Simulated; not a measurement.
The numbers below are computed, except where a source is named.
Species: Si IV. Configuration: [He] 2s1.5 2p6 3s1 3d0.5 (fractional occupations, a model configuration). Code: a radial shooting solver on a logarithmic mesh with Libxc functionals. Model: Dirac Kohn-Sham, PW91, spin-unpolarised, spherical densities, point nucleus; open shells are shared between the two j in proportion to 2j + 1.

Radial electron density D(r) = 4 pi r^2 rho(r):

| r (bohr) | D(r) (e/bohr) |
|---|---|
| 0.004593 | 0.4193 |
| 0.005179 | 0.5237 |
| 0.005839 | 0.6528 |
| 0.006584 | 0.8117 |
| 0.007483 | 1.021 |
| 0.008437 | 1.262 |
| 0.009513 | 1.555 |
| 0.01081 | 1.934 |
| 0.01219 | 2.363 |
| 0.01374 | 2.872 |
| 0.0155 | 3.472 |
| 0.01761 | 4.222 |
| 0.01986 | 5.035 |
| 0.02239 | 5.957 |
| 0.02545 | 7.058 |
| 0.02869 | 8.188 |
| 0.03235 | 9.393 |
| 0.03648 | 10.64 |
| 0.04146 | 11.96 |
| 0.04674 | 13.14 |
| 0.0527 | 14.17 |
| 0.0599 | 15.04 |
| 0.06753 | 15.55 |
| 0.07614 | 15.70 |
| 0.08585 | 15.47 |
| 0.09758 | 14.81 |
| 0.11 | 13.87 |
| 0.124 | 12.75 |
| 0.141 | 11.52 |
| 0.159 | 10.56 |
| 0.1792 | 9.942 |
| 0.2021 | 9.797 |
| 0.2297 | 10.19 |
| 0.259 | 10.99 |
| 0.292 | 11.99 |
| 0.3318 | 12.99 |
| 0.3741 | 13.56 |
| 0.4218 | 13.55 |
| 0.4756 | 12.84 |
| 0.5406 | 11.37 |
| 0.6095 | 9.495 |
| 0.6872 | 7.414 |
| 0.781 | 5.291 |
| 0.8806 | 3.636 |
| 0.9929 | 2.431 |
| 1.119 | 1.677 |
| 1.272 | 1.262 |
| 1.435 | 1.091 |
| 1.617 | 0.9973 |
| 1.838 | 0.8837 |
| 2.073 | 0.7328 |
| 2.337 | 0.5539 |
| 2.635 | 0.3798 |
| 2.995 | 0.2291 |
| 3.377 | 0.1306 |
| 3.807 | 0.06868 |
| 4.327 | 0.03127 |
| 4.879 | 0.01302 |
| 5.501 | 0.004502 |
| 6.202 | 0.001270 |
| 7.049 | 0.0002590 |

D(r) has 2 maxima, at r = 0.0755, 0.396 bohr, and minima at 0.197 bohr, inside which lie 2.21 electrons.

The calculation behind this took 0.13 s on one thread (processor not recorded).
